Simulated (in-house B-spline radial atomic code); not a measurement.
Configurations of At4+, with energies counted from [Xe] 4f14 5d10 6s2 6p1. Method: Dirac-Hartree-Fock, average of configuration, Fermi nucleus of rms radius 5.53912 fm. Calculated with an all-electron radial atomic-structure program (B-spline basis). Energies include first-order Breit, QED and recoil terms.

Occupations are held fixed; configurations that lie above the ionisation limit could autoionise.

```tsv
configuration	E - E(ref) (eV)	highest orbital	its <r> (bohr)
[Xe] 4f14 5d10 6s2 7s1	18.396	7s1/2	3.714
[Xe] 4f14 5d10 5f1 6s2	21.015	5f5/2	2.429
[Xe] 4f14 5d10 5f1 6s1 6p1	34.864	5f7/2	2.356
[Xe] 4f14 5d10 6s2 8f1	38.964	8f7/2	11.82
[Xe] 4f14 5d10 6s1 6p1 7g1	54.342	7g7/2	12.49
[Xe] 4f14 5d9 6s2 6p1 10f1	84.776	10f7/2	20.68
[Xe] 4f14 5d9 6s2 6p1 9g1	85.199	9g7/2	21.97
[Xe] 4f13 5d10 6s2 6p2	205.32	6p3/2	2.172
[Xe] 4f13 5d10 6s2 6p1 6g1	244.94	6g7/2	8.619
[Kr] 4d9 4f14 5s2 5p6 5d10 6s2 6p2	518.01	6p3/2	2.171
```

Task: Order these further configurations by energy, lowest first.
A. [Xe] 4f14 5d10 6s1 6p1 9f1
B. [Kr] 4d9 4f14 5s2 5p6 5d10 6s2 6p1 6g1
C. [Xe] 4f14 5d9 5g1 6s2 6p1
D. [Xe] 4f13 5d10 6s2 6p1 10d1
E. [Kr] 4d9 4f14 5s2 5p6 5d10 6s2 6p1 10g1

Result: A (55.421 eV), C (75.723 eV), D (248.38 eV), B (557.64 eV), E (563.75 eV).

Task: How far above the reference does [Xe] 4f14 5d10 6s1 6p2 lie?

Result: 14.643 eV; its least bound orbital is 6p3/2 with <r> = 2.25 bohr.

Task: How far above the reference does [Xe] 4f14 5d10 6s1 6p1 8f1 lie?

Result: 53.478 eV; its least bound orbital is 8f7/2 with <r> = 11.75 bohr.

Task: How far above the reference does [Xe] 4f14 5d10 6s2 8p1 lie?

Result: 32.324 eV; its least bound orbital is 8p3/2 with <r> = 7.063 bohr.

Time and hardware: 21 timed runs behind this took 1.9 to 6.7 s of wall time each (median 3 s), on one thread (processor not recorded).
